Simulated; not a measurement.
Basis-set extrapolation for CH₃FOSSi, SMILES `O[Si]1(F)CS1` (PBE0-D4/def2-TZVP geometry, frozen core). Multiplicity 1, RHF reference.

```
                      def2-TZVPP   def2-QZVPP
                 HF  -900.623649  -900.654279
    MP2 correlation    -0.938361    -1.018583
CCSD(T) correlation    -1.003454      not run
```

Energies in hartree. Use E(X) = E(∞) + A·exp(−7.88·√X) for Hartree–Fock and E(X) = E(∞) + B·X^(−2.97) for correlation, with X = 3 and 4, and add CCSD(T) minus MP2 of the smaller set to the MP2 limit.

What is the CCSD(T) energy at the basis-set limit?

HF limit: -900.654279 + (-0.030630) × 0.13774 = -900.65850. MP2 limit: -1.018583 + (-0.080222) × 0.74074 = -1.07801. Higher-order term: -1.003454 − (-0.938361) = -0.06509. Total: -901.80160 hartree, 4.75 eV below CCSD(T)/def2-TZVPP.

Wall-clock times of runs on this molecule (8 atoms): PBE0-D4/def2-TZVPP single point, 3.9 s; PBE0-D4/def2-TZVP vibrational analysis, 2.7 min. They ran on 2 threads of Arm Neoverse V2. The hosts were shared with other jobs. The program was a development build.
